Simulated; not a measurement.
Species: Db. Configuration: [Rn] 5f14 6d3 7s2. Calculated with a radial shooting solver on a logarithmic mesh with Libxc functionals: scalar-relativistic Kohn-Sham, r2SCAN, spin-polarised, spherical densities, finite nucleus; open shells are filled with parallel spins first (spin-orbit coupling, left out, can overturn this in heavy ions); meta-GGA in the generalised Kohn-Sham scheme; Fermi nuclear charge, rms radius 5.96 fm (estimated from 0.836 A^(1/3) + 0.57 fm).

Normalised radial functions P(r) = r R(r), r in bohr:

r           7s up  7s down
0.002979   0.0539   0.0478
0.004892   0.0521   0.0462
0.008033   0.0325   0.0288
0.0133    -0.0127  -0.0113
0.02184   -0.0665  -0.0590
0.03586   -0.0665  -0.0590
0.05936    0.0441   0.0391
0.09747    0.1006   0.0891
0.1601    -0.0973  -0.0863
0.2649    -0.0479  -0.0423
0.4351     0.2073   0.1836
0.7145    -0.2090  -0.1857
1.183     -0.1536  -0.1324
1.942      0.5100   0.4612
3.189      0.6033   0.5951
5.279      0.2180   0.2687
8.669      0.0222   0.0385
14.24      0.0004   0.0012

7s up: eigenvalue -7.178 eV, 6 radial nodes at r = 0.0118, 0.0505, 0.131, 0.283, 0.586, 1.33 bohr, <r> = 3.06 bohr, 90 % of the charge inside 4.48 bohr. 7s down: eigenvalue -5.506 eV, 6 radial nodes at r = 0.0118, 0.0505, 0.131, 0.283, 0.586, 1.33 bohr, <r> = 3.29 bohr, 90 % of the charge inside 4.90 bohr.

The run behind this took 0.42 s (wall time) on one thread (processor not recorded).
